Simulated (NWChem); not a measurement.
C₄H₅NO; SMILES O=CC1=NCC1

```xyz
11

O      0.3233    -2.3273     0.0000
C     -0.5146    -1.4627     0.0000
C     -0.1868    -0.0201     0.0000
N     -1.0396     0.9466     0.0000
C      0.0686     1.9249     0.0000
C      1.0909     0.7614     0.0000
H     -1.6124    -1.6771     0.0000
H      0.0571     2.5681    -0.8943
H      0.0571     2.5681     0.8943
H      1.7199     0.6559    -0.8965
H      1.7199     0.6559     0.8965
```
Atoms are numbered in this order, from 1.

All runs: NWChem. Geometry: optimised at PBE0/def2-SVP. Ions are spin-unrestricted doublets at the neutral geometry; other ion states weren't tried.

```json
[
 {"level": "B3LYP/def2-SVP", "vertical ionisation energy, ΔSCF (eV)": "9.79", "−ε(HOMO) (eV)": "7.29", "ΔSCF minus −ε(HOMO) (eV)": "2.50"},
 {"level": "PBE/def2-SVP", "vertical ionisation energy, ΔSCF (eV)": "?", "−ε(HOMO) (eV)": "?", "ΔSCF minus −ε(HOMO) (eV)": "?"},
 {"level": "BHandHLYP/def2-SVP", "vertical ionisation energy, ΔSCF (eV)": "10.04", "−ε(HOMO) (eV)": "9.17", "ΔSCF minus −ε(HOMO) (eV)": "0.87"},
 {"level": "M06-2X/def2-SVP", "vertical ionisation energy, ΔSCF (eV)": "10.21", "−ε(HOMO) (eV)": "9.10", "ΔSCF minus −ε(HOMO) (eV)": "1.11"}
]
```

Question: Fill in the missing entries.

Answer: 
- PBE/def2-SVP, vertical ionisation energy, ΔSCF (eV): 9.26
- PBE/def2-SVP, −ε(HOMO) (eV): 5.88
- PBE/def2-SVP, ΔSCF minus −ε(HOMO) (eV): 3.38
